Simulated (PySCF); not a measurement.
## Atomic charges by several schemes

Species: C8H8SSi.
Geometry (GFN2-xTB, Å), atoms numbered from 1 in this order:
```xyz
18
C8H8SSi angstrom
S      1.6109    2.6692    0.1048
C      1.2131    0.9417    0.0865
C      2.2139   -0.0207    0.1714
C      1.8898   -1.3638    0.1589
C      0.5643   -1.7677    0.0597
C     -0.4385   -0.8250   -0.0264
C     -0.1168    0.5433   -0.0125
C     -1.2571    1.4398   -0.1091
C     -2.4640    0.8689   -0.2006
Si    -2.3144   -1.0074   -0.1745
H      2.9285    2.5009    0.2089
H      3.2493    0.2823    0.2486
H      2.6786   -2.0987    0.2279
H      0.3214   -2.8203    0.0497
H     -1.0867    2.5079   -0.1045
H     -3.3638    1.4560   -0.2789
H     -2.9150   -1.6426    0.9998
H     -2.7221   -1.6576   -1.4213
```

Density: PBE0/pcSseg-1 (PySCF); schemes: Mulliken, IAO, Hirshfeld and ESP-fitted. Geometry: GFN2-xTB, one conformer, isolated molecule.

**Question.** Atoms with like bonding are taken together and averaged. Do the Mulliken, IAO, Hirshfeld and ESP-fitted schemes agree on where the charge is highest?

**Answer.** The schemes don't all agree: Mulliken Si10 (+0.758); IAO Si10 (+0.746); Hirshfeld Si10 (+0.338); ESP-fitted C7 (+0.698).

**Question.** For which atoms does the sign change between the 4 schemes (beyond +0.03 e in one, beyond −0.03 e in another)?

**Answer.** C3 and C7.

**Question.** Do the Mulliken, IAO, Hirshfeld and ESP-fitted schemes agree on where the charge is lowest?

**Answer.** The schemes don't all agree: Mulliken C9 (-0.361); IAO C9 (-0.433); Hirshfeld C9 (-0.144); ESP-fitted C2 (-0.458).

**Question.** What partial charge does each atom carry?

**Answer.** In e; atoms taken as equivalent share a row and are averaged (×n: the atom named and its like, n in all):

```csv
atom,environment,Mulliken,IAO,Hirshfeld,ESP-fitted
S1,thiol sulfur,+0.009,+0.004,-0.022,-0.260
C2,substituted aromatic carbon,-0.272,-0.098,-0.016,-0.458
C3,aromatic CH carbon,-0.027,-0.163,-0.060,+0.106
C4,aromatic CH carbon,-0.051,-0.147,-0.048,-0.325
C5,aromatic CH carbon,-0.044,-0.147,-0.054,-0.049
C6,substituted aromatic carbon,-0.322,-0.261,-0.092,-0.387
C7,substituted aromatic carbon,-0.115,-0.013,-0.018,+0.698
C8,alkene CH carbon,-0.027,-0.127,-0.042,-0.399
C9,alkene CH carbon,-0.361,-0.433,-0.144,-0.359
Si10,SiH2 silicon,+0.758,+0.746,+0.338,+0.483
H11,S–H hydrogen,+0.141,+0.097,+0.061,+0.258
H12,aromatic hydrogen,+0.085,+0.148,+0.048,+0.100
H13,aromatic hydrogen,+0.089,+0.155,+0.052,+0.176
H14,aromatic hydrogen,+0.077,+0.148,+0.048,+0.147
H15,vinylic hydrogen,+0.107,+0.154,+0.043,+0.257
H16,vinylic hydrogen,+0.105,+0.159,+0.044,+0.183
H17/H18,Si–H hydrogen,-0.075,-0.111,-0.069,-0.085
```

Mean size of the charges over all atoms: ESP-fitted 0.267 e, IAO 0.179 e, Mulliken 0.152 e, Hirshfeld 0.070 e. Each set sums to the total charge, 0, to within 0.001 e. The ESP scheme is a least-squares fit of atom-centred charges to the potential on four shells outside the van der Waals surface, with the total charge fixed.

**Question.** How many electrons does the Hirshfeld scheme count on C5?

**Answer.** Z − q = 6 − (-0.054) = 6.054.

**Question.** Sum the charges by element, for elements with more than one atom.

**Answer.** 
```
element  atoms  Mulliken     IAO  Hirshfeld  ESP-fitted
      C      8    -1.219  -1.389     -0.474      -1.174
      H      8    +0.453  +0.638     +0.158      +0.950
```

Cost: the PBE0/pcSseg-1 NMR shielding run behind this (18 atoms in its input) took 65 s of wall time on one thread of Arm Neoverse V1, with a peak memory of 1.1 GiB. The host was shared, so the time is rough.
